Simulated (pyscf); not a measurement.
1,1-elimination: H₃Sn–SnH₃ (SMILES [SnH3][SnH3]) -> SnH₂ (SMILES [SnH2]) [singlet] + SnH₄ (SMILES [SnH4])

Gas phase, singlet surface, charge 0. Bonds broken: Sn1–Sn2, Sn1–H3. Bonds formed: Sn2–H3. Optimised with ωB97X-D3(BJ)/def2-SVP in PySCF. MP2 and CC: frozen core, UHF for open shells. ΔMP2 is the change of the MP2 total energy from the triple- to the quadruple-zeta basis.

Transition state (Å):

```xyz
8

Sn    -0.8614     0.0194    -1.2249
Sn    -0.0284    -1.2078     1.1531
H      0.4910     0.4516     0.0753
H     -1.4381     1.6197    -0.9360
H      0.3809     0.2279    -2.4044
H     -1.1432    -0.5423     2.2516
H     -0.3319    -2.8577     0.8204
H      1.5713    -1.1105     1.7540
```

One imaginary mode, 438i cm⁻¹; descent along it reached the two sides named, in the forms told below.

| bond | change | reactant side (Å) | saddle | product side |
|---|---|---|---|---|
| Sn1–Sn2 | breaks | 2.7 | 2.8 | 3.2 |
| Sn1–H3 | breaks | 1.709 | 1.925 | 2.157 |
| Sn2–H3 | forms | 3.7 | 2.046 | 1.755 |

Electronic energies relative to the reactant's lowest minimum found (kJ/mol):

| level | barrier | reaction energy | reverse barrier |
|---|---|---|---|
| ωB97X-D3(BJ)/def2-TZVP | 159.8 | +178.3 | -18.5 |
| PBE/def2-TZVP | 124.4 | +133.3 | -8.9 |
| r²SCAN/def2-TZVP | 133.3 | +147.5 | -14.2 |
| B3LYP-D3(BJ)/def2-TZVP | 137.7 | +127.7 | 10.0 |
| PBE0-D3(BJ)/def2-TZVP | 140.5 | +150.5 | -10.0 |
| M06-2X/def2-TZVP | 139.5 | +128.0 | 11.5 |
| ωB97M-D3(BJ)/def2-TZVP | 149.6 | +131.7 | 17.9 |
| HF/def2-TZVP | 183.9 | +113.6 | 70.3 |
| MP2/def2-QZVPP | 147.6 | +159.8 | -12.2 |
| CCSD/def2-TZVPP | 155.2 | +137.5 | 17.7 |
| CCSD(T)/def2-TZVPP | 148.6 | +142.0 | 6.6 |
| CCSD(T)/def2-TZVPP + ΔMP2(QZVPP) | 144.7 | +149.2 | -4.6 |

With CCSD(T)/def2-TZVPP + ΔMP2(QZVPP) energies and thermal terms (ideal gas, 1 atm, RRHO with modes under 100 cm⁻¹ raised to 100, one conformer, R ln 2 for chiral ones without a mode under 150 cm⁻¹), in kJ/mol:

```
T (K)    ΔH‡    ΔG‡      ΔH     ΔG
-----  -----  -----  ------  -----
298    138.1  136.0  +139.8  +99.3
600    136.0  134.7  +136.2  +59.5
900    134.2  134.5  +132.0  +22.1
1200   132.2  134.9  +127.4  -13.9
```

On the product side the descent ends in an adduct with a Sn–Sn contact, 45.8 kJ/mol under the separated species and 27.2 kJ/mol under the saddle at ωB97X-D3(BJ)/def2-TZVP. At ωB97X-D3(BJ)/def2-TZVP, PBE, r²SCAN, PBE0-D3(BJ), MP2 and CCSD(T)/def2-TZVPP + ΔMP2(QZVPP), though not at CCSD(T)/def2-TZVPP itself, the saddle lies under the separated products, which points to a path from their complex (located at ωB97X-D3(BJ) alone), and parting the products costs more than the saddle. What is counted as broken (Sn–Sn) persists as a longer contact in the product adduct; parting that adduct is a step of its own. This is the saddle that the search found; another between the same sides may lie lower. The CCSD(T) − MP2 part came from the unnamed code, without density fitting, on the same reference. The frozen core leaves the outer d or s,p core shells of the metals and heavy elements correlated in the MP2 and CC values, and def2-TZVPP describes them poorly, which can shift differences by a few kcal/mol. Elements past Kr carry the def2 core potentials, without spin-orbit coupling.
